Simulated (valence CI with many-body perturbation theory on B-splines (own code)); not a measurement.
**E1 transitions of Bh100+**

Level of theory: configuration interaction combined with many-body perturbation theory (CI+MBPT): five valence electrons over a frozen Dirac-Fock core [He], radial functions for each j: 9 s, 9 p, 8 d, 6 f, 3 g, 1 h, with the one-electron correlation potential Σ1, the two-electron term Σ2, the three-electron term Σ3, Breit, model QED; selected CI, second order for the rest (own B-spline code, finite nucleus).

The last digits are not significant, and no measured levels were compared; by estimate large intervals hold to a few tenths of a per cent, small ones and those within an open d or f shell to about a per cent. Among the levels kept, up to 1500 cm⁻¹ of a level comes from second order outside the variational space, and about a tenth of that is noise between levels of different J, which matters for small intervals.

Lines 51 to 100 of 264 in falling wavelength, among levels below 30240 eV, chosen from the strongest by gf and those to the six lowest levels. Wavelengths and rates use the calculated energies. Electric multipoles are in the length gauge, E1 and E2 with the static RPA response of the core. Weak lines are less certain than strong ones. Lines between different terms over intervals too small for the method are left out, as are lines whose strength nearly cancels. The highest levels of a list are the least certain.

Levels are named by their leading jj configuration (3d3/2^4 stands for four electrons in 3d with j = 3/2), which in mixed levels can hold well under half, so a name can repeat and another be missing. Letters in brackets count levels of one name in rising energy.

```csv
λ vac (nm),Upper,Lower,A (s⁻¹),log gf,Branch %
0.4549,(2s 2p1/2^2 2p3/2 3p3/2) J=5/2 [a],(2s 2p1/2^2 2p3/2 3s) J=3/2 [a],3.37e+13,-0.20,3.8
0.4544,(2s 2p1/2^2 2p3/2 3p3/2) J=7/2,(2s 2p1/2^2 2p3/2 3s) J=5/2,8.24e+13,0.31,84.3
0.4542,(2s^2 2p1/2 2p3/2 3p3/2) J=5/2 [a],(2s^2 2p1/2 2p3/2 3s) J=3/2 [a],8.05e+13,0.17,77.9
0.4540,(2s^2 2p1/2 2p3/2 3d3/2) J=1/2 [a],(2s^2 2p1/2 2p3/2 3p1/2) J=1/2,5.34e+13,-0.48,2.6
0.4535,(2s^2 2p1/2 2p3/2 3d5/2) J=3/2 [b],(2s 2p1/2^2 2p3/2 3s) J=3/2 [b],1.20e+13,-0.83,0.2
0.4534,(2s^2 2p1/2 2p3/2 3p3/2) J=1/2 [a],(2s^2 2p1/2 2p3/2 3s) J=3/2 [a],1.19e+13,-1.13,11.3
0.4531,(2s^2 2p1/2 2p3/2 3d3/2) J=5/2 [b],(2s^2 2p1/2 2p3/2 3p1/2) J=5/2,1.68e+13,-0.51,0.2
0.4530,(2s^2 2p1/2 2p3/2 3p3/2) J=3/2 [a],(2s^2 2p1/2 2p3/2 3s) J=3/2 [a],6.10e+12,-1.12,5.7
0.4528,(2s 2p1/2^2 2p3/2 3p3/2) J=1/2 [a],(2s 2p1/2^2 2p3/2 3s) J=3/2 [a],6.67e+13,-0.39,4.4
0.4522,(2s^2 2p1/2 2p3/2 3d3/2) J=3/2 [b],(2s^2 2p1/2 2p3/2 3p1/2) J=5/2,1.26e+13,-0.81,0.1
0.4521,(2s^2 2p1/2 2p3/2 3d3/2) J=5/2 [b],(2s^2 2p1/2 2p3/2 3p1/2) J=3/2 [a],5.74e+12,-0.98,0.1
0.4516,(2s 2p1/2^2 2p3/2 3p3/2) J=3/2 [b],(2s 2p1/2^2 2p3/2 3s) J=3/2 [b],2.39e+13,-0.53,0.7
0.4514,(2s^2 2p1/2^2 3p3/2) J=3/2,(2s^2 2p1/2^2 3s) J=1/2,8.55e+13,0.02,85.8
0.4512,(2s^2 2p1/2 2p3/2 3d3/2) J=3/2 [b],(2s^2 2p1/2 2p3/2 3p1/2) J=3/2 [a],1.25e+13,-0.82,0.1
0.4507,(2s 2p1/2^2 2p3/2 3p3/2) J=3/2 [a],(2s 2p1/2^2 2p3/2 3s) J=5/2,1.69e+13,-0.69,1.8
0.4507,(2s^2 2p1/2 2p3/2 3d5/2) J=1/2,(2s 2p1/2^2 2p3/2 3s) J=1/2,3.05e+13,-0.73,0.7
0.4498,(2s^2 2p1/2 2p3/2 3d5/2) J=3/2 [b],(2s 2p1/2^2 2p3/2 3s) J=1/2,1.49e+13,-0.74,0.3
0.4496,(2s^2 2p1/2 2p3/2 3p3/2) J=3/2 [b],(2s^2 2p1/2 2p3/2 3s) J=3/2 [b],1.70e+13,-0.69,16.7
0.4488,(2s^2 2p1/2 2p3/2 3p3/2) J=5/2 [b],(2s^2 2p1/2 2p3/2 3s) J=3/2 [b],4.25e+13,-0.11,39.8
0.4481,(2s^2 2p1/2 2p3/2 3d3/2) J=1/2 [b],(2s^2 2p1/2 2p3/2 3p1/2) J=3/2 [a],2.07e+13,-0.90,0.2
0.4480,(2s 2p1/2^2 2p3/2 3p3/2) J=3/2 [b],(2s 2p1/2^2 2p3/2 3s) J=1/2,3.06e+13,-0.43,0.9
0.4479,(2s^2 2p1/2 2p3/2 3p3/2) J=3/2 [b],(2s^2 2p1/2 2p3/2 3s) J=1/2,3.10e+13,-0.43,30.6
0.4472,(2s^2 2p1/2 2p3/2 3p3/2) J=3/2 [b],(2s^2 2p1/2 2p3/2 3s) J=5/2,6.65e+12,-1.10,6.6
0.4464,(2s^2 2p1/2 2p3/2 3p3/2) J=5/2 [b],(2s^2 2p1/2 2p3/2 3s) J=5/2,4.33e+13,-0.11,40.5
0.4459,(2s 2p1/2^2 2p3/2 3p3/2) J=5/2 [a],(2s 2p1/2^2 2p3/2 3s) J=5/2,4.67e+13,-0.08,5.2
0.4456,(2s 2p1/2^2 2p3/2 3p3/2) J=1/2 [b],(2s 2p1/2^2 2p3/2 3s) J=1/2,3.93e+13,-0.63,1.1
0.4453,(2s^2 2p1/2 2p3/2 3p3/2) J=3/2 [b],(2s^2 2p1/2 2p3/2 3s) J=3/2 [a],3.40e+13,-0.39,33.5
0.4415,(2s^2 2p1/2 2p3/2 3p3/2) J=1/2 [b],(2s^2 2p1/2 2p3/2 3s) J=3/2 [b],6.68e+13,-0.41,51.3
0.4399,(2s^2 2p1/2 2p3/2 3p3/2) J=1/2 [b],(2s^2 2p1/2 2p3/2 3s) J=1/2,2.53e+13,-0.83,19.4
0.4338,(2s^2 2p1/2 2p3/2 3d5/2) J=5/2 [b],(2s 2p1/2^2 2p3/2 3s) J=3/2 [a],5.32e+12,-1.05,0.1
0.2054,(2s^2 2p1/2^2 4p1/2) J=1/2,(2s^2 2p1/2^2 3d3/2) J=3/2,1.65e+14,-0.68,23.4
0.2032,(2s^2 2p1/2^2 4s) J=1/2,(2s^2 2p1/2^2 3p3/2) J=3/2,4.38e+14,-0.27,35.9
0.1892,(2s^2 2p1/2^2 4p3/2) J=3/2,(2s^2 2p1/2^2 3d5/2) J=5/2,6.20e+13,-0.88,31.6
0.1808,(2s^2 2p1/2^2 4f5/2) J=5/2,(2s^2 2p1/2^2 3d5/2) J=5/2,9.22e+13,-0.57,6.0
0.1781,(2s^2 2p1/2^2 4f7/2) J=7/2,(2s^2 2p1/2^2 3d5/2) J=5/2,1.42e+15,0.73,95.4
0.1702,(2s^2 2p1/2^2 4d3/2) J=3/2,(2s^2 2p1/2^2 3p3/2) J=3/2,1.33e+14,-0.64,14.7
0.1676,(2s^2 2p1/2^2 4f5/2) J=5/2,(2s^2 2p1/2^2 3d3/2) J=3/2,1.42e+15,0.55,92.0
0.1650,(2s^2 2p1/2^2 4d5/2) J=5/2,(2s^2 2p1/2^2 3p3/2) J=3/2,7.11e+14,0.24,24.4
0.1551,(2s^2 2p3/2^3) J=3/2,(2s 2p1/2^2 2p3/2^2) J=1/2,1.01e+12,-2.84,7.0
0.1516,(2s^2 2p3/2^3) J=3/2,(2s 2p1/2^2 2p3/2^2) J=5/2,1.11e+12,-2.82,7.6
0.1390,(2s^2 2p1/2^2 4p1/2) J=1/2,(2s^2 2p1/2^2 3s) J=1/2,5.29e+14,-0.51,75.1
0.1348,(2s 2p1/2 2p3/2^3) J=3/2 [a],(2s^2 2p1/2 2p3/2^2) J=1/2,3.39e+12,-2.43,0.6
0.1341,(2s 2p1/2^2 2p3/2^2) J=5/2,(2s^2 2p1/2^2 2p3/2) J=3/2,1.68e+14,-0.57,99.9
0.1333,(2s 2p1/2 2p3/2^3) J=3/2 [a],(2s^2 2p1/2 2p3/2^2) J=5/2,1.97e+13,-1.68,3.7
0.1330,(2s 2p1/2 2p3/2^3) J=3/2 [a],(2s^2 2p1/2 2p3/2^2) J=3/2,5.06e+14,-0.27,94.6
0.1327,(2s 2p1/2 2p3/2^3) J=5/2,(2s^2 2p1/2 2p3/2^2) J=5/2,4.91e+14,-0.11,93.0
0.1325,(2s 2p1/2 2p3/2^3) J=5/2,(2s^2 2p1/2 2p3/2^2) J=3/2,3.38e+13,-1.27,6.4
0.1323,(2p1/2^2 2p3/2^3) J=3/2,(2s 2p1/2^2 2p3/2^2) J=3/2,1.04e+15,0.04,66.2
0.1322,(2p1/2^2 2p3/2^3) J=3/2,(2s 2p1/2^2 2p3/2^2) J=1/2,2.55e+14,-0.57,16.1
0.1322,(2s 2p1/2 2p3/2^3) J=3/2 [b],(2s^2 2p1/2 2p3/2^2) J=1/2,3.39e+14,-0.45,26.9
```

Timing: the run behind this took 4.7 min of wall time on one thread of Intel Xeon Platinum 8259CL (Skylake/Cascade Lake). The host was shared with other jobs, which can slow a run.
